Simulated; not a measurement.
All-electron atom: Cf80+ in [Ar]. Calculated with a radial shooting solver on a logarithmic mesh with Libxc functionals: scalar-relativistic Kohn-Sham, LDA (Slater exchange, VWN5 correlation), spin-polarised, spherical densities, finite nucleus; Fermi nuclear charge, rms radius 5.84 fm (estimated from 0.836 A^(1/3) + 0.57 fm).

Normalised radial functions P(r) = r R(r), r in bohr:

```
   r/bohr * 2s, o 2p, + 3p (the largest magnitude, 4.52, reaches the edge; | marks zero, & curves that meet)
0.0008769                             &       *
 0.001208                             &        *
 0.001663                             +o         *
  0.00229                             |&           *
 0.003154                             |+o           *
 0.004343                             | +o           *
 0.005981                             |  + o         *
 0.008237                             |   +  o    *
  0.01134                             |     +*   o
  0.01562                            *|       +       o
  0.02151                 *           |          +         o
  0.02963       *                     |          +             o
   0.0408  *                          |        +                o
  0.05618    *                        |+                    o
  0.07737             *      +        |              o
   0.1066            +         *      |      o
   0.1479            +              * | o
   0.2037                    +        &
   0.2805                          +  &
   0.3863                             &
```

2s: eigenvalue -33069 eV, 1 radial node at r = 0.0149 bohr, <r> = 0.0517 bohr, 90 % of the charge inside 0.0809 bohr. 2p: eigenvalue -28196 eV, 0 radial nodes, <r> = 0.0489 bohr, 90 % of the charge inside 0.0800 bohr. 3p: eigenvalue -11582.3 eV, 1 radial node at r = 0.0585 bohr, <r> = 0.131 bohr, 90 % of the charge inside 0.194 bohr.

The run behind this took 0.12 s of wall time on one thread (processor not recorded).
